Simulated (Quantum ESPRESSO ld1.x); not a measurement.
Cf II, configuration [Rn] 5f10 7s1. Method: scalar-relativistic Kohn-Sham, B86b exchange with PBE correlation, spin-unpolarised, spherical densities, point nucleus; computed with ld1.x of Quantum ESPRESSO 7.5.

Unscreened Slater integrals over Kohn-Sham orbitals (eV).

integral     value
F0(7s,7s)   6.8686
F0(7s,5f)   8.6866
G3(7s,5f)  0.51433
F0(7s,6p)   8.4257
G1(7s,6p)  0.88596
F0(7s,6s)   8.6302
G0(7s,6s)  0.32077
F0(7s,5d)   8.9269
G2(7s,5d)  0.27094
F0(5f,5f)   21.005
F2(5f,5f)   10.224
F4(5f,5f)   6.6181
F6(5f,5f)   4.8400
F0(5f,6p)   16.692
F2(5f,6p)   7.2897
G2(5f,6p)   4.8794
G4(5f,6p)   3.5573
F0(5f,6s)   19.558
G3(5f,6s)   6.1165
F0(5f,5d)   24.912
F2(5f,5d)   11.690
F4(5f,5d)   7.5172
G1(5f,5d)   13.887
G3(5f,5d)   8.5748
G5(5f,5d)   6.1189
F0(6p,6p)   14.817
F2(6p,6p)   8.0634
F0(6p,6s)   16.375
G1(6p,6s)   9.9256
F0(6p,5d)   18.235
F2(6p,5d)   5.8357
G1(6p,5d)   1.6327
G3(6p,5d)   1.5638
F0(6s,6s)   18.801
F0(6s,5d)   22.197
G2(6s,5d)   3.7851
F0(5d,5d)   31.619
F2(5d,5d)   16.720
F4(5d,5d)   11.407

Derived for the open shells (J is the average intra-shell exchange parameter used in DFT+U). 5f: F4/F2 = 0.647, F6/F2 = 0.473, J = (286 F2 + 195 F4 + 250 F6)/6435 = 0.8430 eV.

Timing: the run behind this took 2.3 s on one thread (processor not recorded).
